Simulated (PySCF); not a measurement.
C₂H₇GeN. Atoms are numbered in the order given.

```xyz
11

Ge    -0.2593     0.4821    -0.0262
N     -1.9247    -0.2567     0.3069
C      1.1319    -0.8038    -0.5153
C      2.2031    -1.0388     0.2521
H     -0.4856     1.4913    -1.1719
H      0.2034     1.1845     1.2676
H     -1.9112    -1.0196     0.9829
H     -2.4013    -0.5888    -0.5305
H      1.0198    -1.3669    -1.4515
H      2.3643    -0.5060     1.1970
H      2.9731    -1.7695    -0.0230
```

Geometry optimised at B3LYP-D3(BJ)/def2-SVP. This is a generated structure with no PubChem entry under its InChIKey; it may be hypothetical. The values are those of a single conformer.

All values below come from ωB97X/def2-TZVP (PySCF).

ESP charges are fitted to the potential on shells at 1.4 to 2.0 van der Waals radii. Atomic charges (e):

| atom | IAO | ESP fit | meta-Löwdin | Löwdin |
|---|---|---|---|---|
| Ge1 | 0.80 | 0.65 | 0.65 | 0.42 |
| N2 | -0.82 | -1.01 | -0.71 | -0.38 |
| C3 | -0.41 | -0.41 | -0.33 | -0.37 |
| C4 | -0.27 | -0.31 | -0.22 | -0.23 |
| H5 | -0.11 | -0.10 | -0.09 | -0.06 |
| H6 | -0.12 | -0.09 | -0.09 | -0.05 |
| H7 | 0.25 | 0.38 | 0.22 | 0.15 |
| H8 | 0.25 | 0.37 | 0.22 | 0.15 |
| H9 | 0.14 | 0.20 | 0.12 | 0.13 |
| H10 | 0.14 | 0.16 | 0.11 | 0.12 |
| H11 | 0.15 | 0.17 | 0.12 | 0.12 |
